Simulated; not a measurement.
Match the barriers

Saddle point of C₂H₈OZn, singlet (C₂H₆Zn ([CH3][Zn][CH3]) + H₂O → CH₄OZn ([CH3][Zn][OH]) + CH₄; bonds formed: Zn1–O5, C2–H4; bonds broken: Zn1–C2, H4–O5), PBE0-D4/def2-TZVP structure:

```
12
angstrom
Zn -0.2743 -0.2570 -0.2457
C 0.6986 1.2258 1.0605
C -0.3158 -2.1817 -0.5170
H -0.1534 1.5773 -0.0238
O -1.0082 1.4866 -0.9071
H 1.7128 0.8374 0.9225
H 0.8097 2.3064 1.2048
H 0.3033 0.8413 2.0058
H 0.3820 -2.4701 -1.3069
H -1.3158 -2.5033 -0.8154
H -0.0367 -2.7154 0.3934
H -0.8023 1.8526 -1.7712
```

Computed with an electronic-structure code (basis: def2-TZVPP, with def2-QZVPP for the basis limit); correlated methods freeze the cores. The 3s and 3p shells of Cu and Zn are frozen; filled d shells are correlated. Extrapolation: Hartree–Fock as exp(−7.88 √X), correlation as X^−2.97. Four methods, as single points on the PBE0-D4 structures, gave these electronic barriers from the start structure: 0.658, 0.935, 1.087, 1.448 eV.

Question: The methods were, in alphabetical order, HF, MP2, r2SCAN-D4, SPW92. Which gave which? (Judge from chemistry; the calculation decides.)

Answer: The calculation gives: SPW92 0.658; r2SCAN-D4 0.935; MP2 1.087; HF 1.448 eV. For comparison, CCSD(T) at an estimated basis limit (MP2 extrapolated from triple and quadruple zeta, plus CCSD(T) − MP2 in triple zeta) gives 1.081 eV.

No T1 diagnostic of these runs exceeds 0.015.

The step is the kind of ligand exchange by which a precursor binds to a hydroxyl group, or is hydrolysed, in atomic layer deposition of oxides.

Labels in which every atom is bracketed show which atoms are joined, not bond orders.

For scale, one of the runs: CCSD(T)/def2-TZVPP, 269 basis functions, launched by `dft run in.yaml --threads 8 --pin off --events-out ev --progress --plain --max-ram 19148MiB`. The run took 2.3 min on 8 CPU threads of an Arm Neoverse V1 (shared host), with 7.1 GiB of host memory at its peak.
